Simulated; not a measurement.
`[CH3][Ga]([F])[SH]` + CH₃OH → `C[O][Ga]([F])[SH]` + CH₄ at 500 K and 1 bar (ligand exchange at a Ga–C bond).

Calculated with an electronic-structure code (gas phase, PBE0-D4/def2-TZVP geometries, no zero-point term in ΔE). CCSD(T)/CBS is the MP2 limit (def2-TZVPP, def2-QZVPP) plus CCSD(T) − MP2 in def2-TZVPP, frozen cores. This one scheme is used for every species. For Ga outer-core shells are correlated without core-valence functions, which leaves a few kJ/mol of doubt a bond. Scalar relativity is left out up to krypton. Each species was taken in one conformer, which may not be the lowest.

```csv
species,CCSD(T)/CBS energy (Eh),H − E (kJ/mol),S (J/(mol·K))
`[CH3][Ga]([F])[SH]`,-2462.06172,167.7,416.6
CH₃OH,-115.61712,157.0,265.4
`C[O][Ga]([F])[SH]`,-2537.23701,188.5,442.5
CH₄,-40.46206,135.6,206.8
```

H − E and S are ideal-gas, rigid-rotor, harmonic terms from PBE0-D4/def2-TZVP, for one conformer and one mirror image of each species. 1 Eh = 2625.50 kJ/mol, R = 8.31446 J/(mol·K).

Question: By hand: ΔE, ΔH, ΔS and ΔG.

Answer: ΔE = (-2537.23701) + (-40.46206) − (-2462.06172) − (-115.61712) = -0.02023 Eh = -53.1 kJ/mol. Δ(H − E) = 188.5 + 135.6 − 167.7 − 157.0 = -0.6, so ΔH = -53.7 kJ/mol. ΔS = 442.5 + 206.8 − 416.6 − 265.4 = -32.7 J/(mol·K). ΔG = -53.7 − 500 × (-32.7)/1000 = -37.4 kJ/mol.

Question: By hand: the equilibrium constant, and the temperature at which ΔG would vanish if ΔH and ΔS stayed fixed.

Answer: log₁₀ K = −ΔG/(RT ln 10) = 3.9. ΔG = 0 at ΔH/ΔS = 1642 K.

ΔH outweighs TΔS. A doubt of 5 kJ/mol in ΔE shifts log₁₀ K by 0.5 here. Other conformers and mirror images would add mixing entropy, several J/(mol·K) or more a flexible species. Modes under 60 cm⁻¹, often nearly free rotors, make the harmonic entropy too high. These are equilibria of isolated gas molecules and say nothing of rates. Largest T1 diagnostic: 0.014 (customary marks: 0.02 for closed shells, 0.045 for open ones).

Wall-clock times of runs on species here (5 to 9 atoms): PBE0-D4/def2-TZVPP single point (4 runs), 0.25 to 4.6 s each on 2 to 4 threads; PBE0-D4/def2-TZVP vibrational analysis (4 runs), 1.7 to 93 s each on 2 to 4 threads, plus one NVIDIA H100 GPU for one of the runs. They ran on AMD EPYC 7R13 or Arm Neoverse V1 (where recorded). Some hosts and some GPUs were shared, so the times are rough. The program was a development build.
